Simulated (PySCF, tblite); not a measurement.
Isomers of C7H10N2. All values are computed: GFN2-xTB (tblite) harmonic vibrations without scaling, gas phase. The method is semi-empirical: single wavenumbers can be off by several per cent or more. One conformer each.

Electronic energies: PBE0/pcSseg-1 single points on the GFN2-xTB geometries (PySCF, gas phase).

```tsv
SMILES	electronic energy, lowest = 0 (kJ/mol)
C=C(CCC)/N=C/C#N	132.1
C=CC/N=C/C#CCN	288.6
C#CCN1C[C@H](C)C=N1	268.7
C#C[C@@H](C#N)CCNC	238.9
C=Cc1c(C)cnn1C	43.7
CN(C)c1cccnc1	0.0
CCc1nnccc1C	34.9
C/C=C/[C@H](C#N)/C=N/C	131.8
```

How do GFN2-xTB zero-point energies change the relative energies?

```tsv
SMILES	ZPE (kJ/mol)	of it from modes above 1550 cm⁻¹	electronic (kJ/mol)	with ZPE, lowest = 0 (kJ/mol)	lowest mode (cm⁻¹)	rings
CN(C)c1cccnc1	411.0	199.1	0.0	0.0	38	1
CCc1nnccc1C	410.8	190.2	34.9	34.7	58	1
C=Cc1c(C)cnn1C	409.8	202.1	43.7	42.6	7i	1
C/C=C/[C@H](C#N)/C=N/C	400.7	213.8	131.8	121.6	31	0
C=C(CCC)/N=C/C#N	403.9	214.2	132.1	125.0	39	0
C#C[C@@H](C#N)CCNC	404.3	209.2	238.9	232.2	40	0
C#CCN1C[C@H](C)C=N1	407.0	204.9	268.7	264.8	56	1
C=CC/N=C/C#CCN	399.8	226.0	288.6	277.4	23	0
```

The zero-point energies span 11.2 kJ/mol, from `C=CC/N=C/C#CCN` to `CN(C)c1cccnc1`. Slightly imaginary modes are left out of the zero-point energy: `C=Cc1c(C)cnn1C` 6.8i cm⁻¹. The order is unchanged.

And how do the electronic energies of GFN2-xTB itself compare?

`CN(C)c1cccnc1` 0.0; `CCc1nnccc1C` 43.7; `C=Cc1c(C)cnn1C` 41.1; `C/C=C/[C@H](C#N)/C=N/C` 206.0; `C=C(CCC)/N=C/C#N` 209.3; `C#C[C@@H](C#N)CCNC` 287.2; `C#CCN1C[C@H](C)C=N1` 216.9; `C=CC/N=C/C#CCN` 332.4 kJ/mol, lowest = 0. Against the energies above, taken from the same isomer `CN(C)c1cccnc1`, the largest difference is 77.2 kJ/mol.

What do entropy and thermal enthalpy add at 298.15 K and 1 bar (rigid rotor, harmonic oscillator, one conformer each)?

```csv
SMILES,point group,symmetry number,S (J/(mol K)),H − H(0) (kJ/mol),ZPE + H − H(0) − TS (kJ/mol)
CN(C)c1cccnc1,C1,1,392.8,26.23,320.1
CCc1nnccc1C,Cs,1,387.7,26.19,321.5
C/C=C/[C@H](C#N)/C=N/C,C1,1,434.8,31.07,302.1
C=C(CCC)/N=C/C#N,C1,1,424.9,29.88,307.0
C#C[C@@H](C#N)CCNC,C1,1,425.1,30.30,307.9
C#CCN1C[C@H](C)C=N1,C1,1,396.7,27.05,315.8
```

Not tabulated: `C=Cc1c(C)cnn1C` (lowest mode only 7i cm⁻¹); `C=CC/N=C/C#CCN` (lowest mode only 23 cm⁻¹).

Wall time of the runs with 19 atoms in the input, where recorded: PBE0/pcSseg-1 NMR shielding in PySCF (8 runs), 33 to 86 s each. They ran on one thread of various Arm Neoverse and Intel Xeon processors (where recorded). Some hosts were shared with other jobs.
